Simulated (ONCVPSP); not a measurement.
**Fr (Z = 87): excitation energies, all-electron against ONCV**

| Property | Result |
| --- | --- |
| Element | francium |
| Generator | ONCVPSP 4.0.1 |
| Type | optimised norm-conserving Vanderbilt (ONCV) |
| Functional | PBEsol |
| Relativity | scalar-relativistic |
| Frozen core | [Xe] 4f14 5d10 |
| Valence charge | 9 |
| Reference configuration | 6s2 6p6 7s1 |
| Partial waves | 6s+7s: rc 3.15 bohr, ncon 4, nbas 8, qcut 4.8 1/bohr, 3 projectors, debl 2.9 Ha; 6p: rc 2.75 bohr, ncon 5, nbas 10, qcut 5.1 1/bohr, 2 projectors, debl 3.5 Ha; d scattering state at 0.11 Ha: rc 3.45 bohr, ncon 4, nbas 7, qcut 2.4 1/bohr, 2 projectors, debl 0.3 Ha |
| Local potential | polynomial inside 2.15 bohr (lpopt 3, dvloc0 3 Ha) |
| Core correction | polynomial model core, fcfact 0.25 |

In the d channel the program set the typed energies aside and used 0.050, 0.350 Ha.

Energies are relative to the spin-unpolarised reference configuration 6s2 6p6 7s1; without spin polarisation the order of configurations can differ from experiment.

Problem. Give the all-electron excitation energy and the error of the potential for: 6s2 6p6 7s0; 6s2 6p6 7s0.5; 6s2 6p6 7s0 7p1; 6s2 6p5 7s1.

Solution.

| valence configuration | charge | ΔE all-electron (eV) | error AE − PS (meV) |
| --- | --- | --- | --- |
| 6s2 6p6 7s0 | +1 | 3.971 | -0.7 |
| 6s2 6p6 7s0.5 | +0.5 | 1.521 | -0.2 |
| 6s2 6p6 7s0 7p1 | 0 | 1.593 | +0.5 |
| 6s2 6p5 7s1 | +1 | 16.319 | -16 |

Levels in the configuration 6s2 6p6 7s0 7p1:

```
level  all-electron (eV)  pseudo (eV)
   6s            -30.049      -30.061
   6p            -13.708      -13.706
   7p             -1.257       -1.257
```

The ONCVPSP run behind this took 5.4 s of wall time on one thread (processor not recorded).
